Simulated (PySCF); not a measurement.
C$_{3}$H$_{8}$BeS (SMILES C[CH](C)[Be][SH]), singlet, at a GFN2-xTB geometry (such geometries of metal compounds can be far from the true shape).

Input for PySCF:
```python
from pyscf import gto, scf, dft, solvent

mol = gto.M(
    atom='''
Be    0.167706    0.254491    0.506781
C    -0.836465   -0.921342   -0.299502
C    -0.175982   -2.267306   -0.647420
C    -1.370583   -0.296006   -1.604925
H    -1.733743   -1.189056    0.274018
H    -0.880064   -2.906579   -1.182070
H     0.695221   -2.126134   -1.282519
H     0.140729   -2.790826    0.251404
H    -1.919058    0.622861   -1.408518
H    -2.046138   -0.991659   -2.104979
H    -0.560271   -0.066557   -2.293430
S     1.132150    1.754882    1.177629
H     1.816283    1.259798    2.187988
''',
    basis='6-31g',
    charge=0,
    spin=0,
    verbose=3,
)

mf = dft.RKS(mol)
mf.xc = 'pbe'
mf = mf.PCM()
mf.with_solvent.method = 'IEF-PCM'
mf.with_solvent.eps = 78.3553
mf.with_solvent.vdw_scale = 1.0
mf.kernel()
```

Q: Give the HOMO energy at the level PBE/6-31G, IEF-PCM(water) run with PySCF.

A: -5.47 eV

Q: Give the HOMO-LUMO gap at the level PBE/6-31G, IEF-PCM(water).

A: 5.46 eV

Q: Give the number of basis functions at the level PBE/6-31G, IEF-PCM(water).

A: 65
